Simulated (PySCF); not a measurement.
## Assigning NMR signals

Geometry:
```
atom   x (Å)   y (Å)   z (Å)
 In1  -0.292   0.004  -1.139
  O2  -0.061  -0.011   1.280
  C3   0.394   1.170   1.894
  C4   0.442  -1.186   1.865
  H5  -0.066   2.016   1.366
  H6   1.493   1.257   1.831
  H7   0.091   1.197   2.955
  H8   1.545  -1.223   1.806
  H9   0.135  -1.255   2.923
 H10   0.022  -2.037   1.312
 C11   1.869  -0.028  -1.455
 H12   2.107   0.007  -2.530
 H13   2.321  -0.945  -1.046
 H14   2.354   0.841  -0.983
 C15  -1.366   1.903  -1.212
 H16  -1.894   2.004  -2.174
 H17  -0.696   2.769  -1.107
 H18  -2.126   1.944  -0.416
 C19  -1.416  -1.864  -1.223
 H20  -2.174  -1.890  -0.424
 H21  -0.766  -2.747  -1.122
 H22  -1.949  -1.949  -2.183
```

- coordinates at the PBE0-D3(BJ)/def2-SVP level
- KT2/pcSseg-1 (def2-TZVP on In) with gauge-including orbitals
- code: PySCF
- fast rotation and ring inversion assumed for equivalent nuclei, a single conformation, scalar relativity only through the core potential, gas phase

Chemical shifts δ = σref − σ; ¹³C (σref 183.22) and ¹H (σref 31.18) against TMS, all at this level.

Task: Assign these signals to the numbered atoms. ¹³C{¹H} NMR (computed): δ 61.5 (CH3), -7.6 (CH3).

Result: 
| δ (ppm) | atoms | environment | reason |
| --- | --- | --- | --- |
| 61.5 | C3/C4 | carbon bonded to O, 3 H | – |
| -7.6 | C11/C15/C19 | carbon bonded to In, 3 H | – |

Task: Assign these signals to the numbered atoms. ¹H NMR (600 MHz, computed): δ 3.31 (s, 6H), -0.20 (s, 9H).

Result: 
3.31 → H5/H6/H7/H8/H9/H10, hydrogen on a carbon bonded to O
-0.20 → H12/H13/H14/H16/H17/H18/H20/H21/H22, hydrogen on a carbon bonded to In

In is described by an effective core potential, so it has no shielding of its own here; spin–orbit effects on the atoms bonded to it, which can be large, are absent, and the values of these neighbours are rough. Shifts are as computed, not scaled to solution data. Of 1309 compounds with measured shifts, 239 miss one by over three times the rms of a fit or turn the order of signals round; such compounds aren't used in these exercises. Multiplicities follow the n + 1 count of equivalent neighbours, as no J values were calculated; m marks all less simple cases, F and P coupling included.

Timing: the KT2/pcSseg-1 In:def2-TZVP NMR shielding run behind this (22 atoms in its input) took 4.2 min (wall time) on one thread of Intel Xeon at 2.5 GHz, with a peak memory of 1.3 GiB. The host was shared, so the time is rough.
